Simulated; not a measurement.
A set of 12 reactions (isomerisation), with CCSD(T)/CBS values in kJ/mol:

| reaction | ΔE |
| --- | --- |
| `C1C[SiH2][SiH2]O1` → `O[Si@H]1C[C@@H]1[SiH3]` | 33.2 |
| `CC/C(O)=C/F` → `C=CCOCF` | 44.1 |
| `[CH3][Al]([F])[SiH2]F` → `C[SiH2][Al]([F])[F]` | -69.2 |
| `C[SiH](O)O[SiH](O)O` → `CO[SiH](O)O[SiH2]O` | 111.0 |
| `C1=NCCO1` → `C=CC(N)=O` | -50.7 |
| `CO[Si](N)(F)F` → `N[C@@H](F)[Si@@H](O)F` | 283.6 |
| `C=CCCF` → `C/C=C(/C)F` | -29.0 |
| `OC[SiH]1C[SiH2]1` → `COC1[SiH2][SiH2]1` | 61.7 |
| `[GeH3][O][GeH3]` → `[OH][GeH2][GeH3]` | 2.6 |
| `C[CH](C)[AlH][SH]` → `[CH3][Al]([CH3])[CH2]S` | 51.4 |
| `[CH3][Al]([SiH3])[CH2]O` → `C[SiH2][Al]([CH3])[OH]` | -254.8 |
| `[NH2][Al]([OH])[SiH3]` → `[OH][AlH][NH][SiH3]` | -44.5 |

Isolated molecules relaxed with PBE0-D4/def2-TZVP; ΔE leaves out vibrations. CBS: MP2 limit from def2 TZ/QZ plus the TZ coupled-cluster correction, frozen cores. Double bonds are as drawn, so ΔE can hold a change between cis and trans. DFT in def2-TZVPP. B3LYP here is the variant with VWN-RPA as its local correlation; programs differ in this. For Ge outer-core shells are correlated without core-valence functions, which leaves a few kJ/mol of doubt a bond. Scalar relativity is left out up to krypton. Each species was taken in one conformer, which may not be the lowest. Close contacts that the SMILES don't draw, and that count in the energies: H···Si 1.64 Å in `OC[SiH]1C[SiH2]1`; S···Al 2.52 Å in `[CH3][Al]([CH3])[CH2]S`.

Give the mean, mean absolute and largest difference (level minus CCSD(T)/CBS, kJ/mol) for: PBE-D4, r2SCAN-D4, PBE0-D4, B3LYP-D4, ωB97X-V, ωB97M-V, r2SCAN, B3LYP, MP2/def2-TZVPP, SCS-MP2/def2-TZVPP, MP2/def2-QZVPP, SCS-MP2/def2-QZVPP, HF/CBS(def2), CCSD/CBS(def2). (Best estimate.)

The program gave:
```tsv
level	mean	mean absolute	largest
PBE-D4	-1.5	11.2	-35.7
r2SCAN-D4	-2.4	5.4	-12.2
PBE0-D4	0.4	7.5	-18.6
B3LYP-D4	-2.4	5.3	-14.8
ωB97X-V	-0.3	6.1	-14.1
ωB97M-V	-0.9	4.2	10.0
r2SCAN	-2.5	5.5	-12.2
B3LYP	-3.2	6.5	-16.3
MP2/def2-TZVPP	-1.2	4.6	-10.0
SCS-MP2/def2-TZVPP	-0.9	5.1	12.7
MP2/def2-QZVPP	-1.3	5.1	-12.1
SCS-MP2/def2-QZVPP	-1.0	5.0	-11.4
HF/CBS(def2)	0.1	15.9	-28.2
CCSD/CBS(def2)	0.4	1.6	5.3
```

The largest T1 diagnostic in the set is 0.015, for `C=CC(N)=O` (customary mark 0.02).

CCSD(T)/CBS is a level of theory with its own doubt, and the functionals carry their triple-zeta basis error, so these figures describe this set and don't rank the functionals.

Wall times of runs on species here (9 to 15 atoms): PBE-D4/def2-TZVPP single point (24 runs), 1.2 to 4 s each on 2 to 4 threads, plus one NVIDIA H100 GPU for 2 of the runs; B3LYP-D4/def2-TZVPP single point (24 runs), 1.9 to 8.5 s each on 2 to 4 threads, plus one NVIDIA H100 GPU for 2 of the runs; MP2/def2-QZVPP single point (24 runs), 4.4 to 54 s each on 2 to 4 threads, plus one NVIDIA H100 GPU for 2 of the runs; CCSD(T)/def2-TZVPP single point (24 runs), 11 s to 15 min each on 2 to 4 threads, plus one NVIDIA H100 GPU for 2 of the runs. They ran on various AMD EPYC, Arm Neoverse and Intel Xeon processors (where recorded). Some hosts and some GPUs were shared, so the times are rough. The program was a development build.
